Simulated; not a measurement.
Input (PBE/def2-TZVP):

Input:
```yaml
crystal:
  periodic: [false, false, false]
  atoms:
    - {symbol: F, position_ang: [-1.05585906, -0.76533422, -0.06923372]}
    - {symbol: O, position_ang: [0.75895965, 0.15060829, -1.57133207]}
    - {symbol: H, position_ang: [0.76047728, 1.02197646, -1.16283373]}
    - {symbol: H, position_ang: [0.01375699, -0.30736923, -1.04543384]}
    - {symbol: O, position_ang: [0.24135881, 0.57446761, 1.63692393]}
    - {symbol: H, position_ang: [1.10263810, 0.32849352, 1.28500004]}
    - {symbol: H, position_ang: [-0.37668857, 0.04430007, 1.02163606]}
basis:
  gaussian:
    orbitals: def2-TZVP
hamiltonian:
  xc: {name: PBE}
total_charge: -1
relax: {f_tol: 0.003, max_steps: 100}
```

End of the output:

```
634 factors; their error is unknown
mean field: 0.24 GiB planned
mean field -6874.41208443 eV, -252.6299844588 hartree, gradient 2.4e-5 eV, S^2 0.000000; 0 other end points of the search recorded, 0 dependent functions left out
the calculation of the forces begins
reference -6874.41211011 eV, -252.6299854026 hartree; 15, 15 occupied and 102, 102 virtual orbitals, 634 factors
relax step  10: F+E_penalty+E_count = -6874.41208443 eV  Δ(F+E_penalty+E_count) = -3.825e-6 eV  max|allowed force component| = 3.083e-3 eV/Å  Δτ_max = 0.0018 Å  (31 SCF iters, accepted)
these checks for a lower state are left out or cut short: starts, cluster_reference, orbital_swaps, neighbouring_geometries, increment
integrals: 0.03 GiB planned
634 factors; their error is unknown
mean field: 0.24 GiB planned
mean field evaluation 96: about -6874.4121 eV, gradient 2.4e-5 eV
mean field -6874.41208499 eV, -252.6299844795 hartree, gradient 2.4e-5 eV, S^2 0.000000; 0 other end points of the search recorded, 0 dependent functions left out
the calculation of the forces begins
reference -6874.41211067 eV, -252.6299854233 hartree; 15, 15 occupied and 102, 102 virtual orbitals, 634 factors
relax step  11: F+E_penalty+E_count = -6874.41208499 eV  Δ(F+E_penalty+E_count) = -5.649e-7 eV  max|allowed force component| = 3.060e-4 eV/Å  Δτ_max = 0.0006 Å  (31 SCF iters, accepted)
integrals: 0.03 GiB planned
634 factors; their error is unknown
mean field: 0.24 GiB planned
mean field -6874.41208499 eV, -252.6299844795 hartree, gradient 2.4e-5 eV, S^2 0.000000; 1 other end points of the search recorded, 0 dependent functions left out
the calculation of the forces begins
reference -6874.41211067 eV, -252.6299854233 hartree; 15, 15 occupied and 102, 102 virtual orbitals, 634 factors
Total energy: -6874.41211067 eV, -252.6299854233 hartree
Atom 0 at    -1.057029    -0.766183    -0.069310 Å, force    -0.000150    -0.000109    -0.000010 eV/Å
Atom 1 at     0.766737     0.152069    -1.557599 Å, force     0.000020    -0.000282    -0.000185 eV/Å
Atom 2 at     0.761493     1.020942    -1.123277 Å, force     0.000045     0.000305     0.000037 eV/Å
Atom 3 at     0.004182    -0.312071    -1.025882 Å, force    -0.000016     0.000075     0.000070 eV/Å
Atom 4 at     0.246312     0.582235     1.624026 Å, force    -0.000277     0.000096     0.000168 eV/Å
Atom 5 at     1.105361     0.332238     1.245688 Å, force     0.000306    -0.000051    -0.000014 eV/Å
Atom 6 at    -0.382412     0.037913     1.001081 Å, force     0.000072    -0.000034    -0.000067 eV/Å
Dipole moment:     0.338855     0.245617     0.022219 e Å
```

It need not be the lowest isomer of its formula.
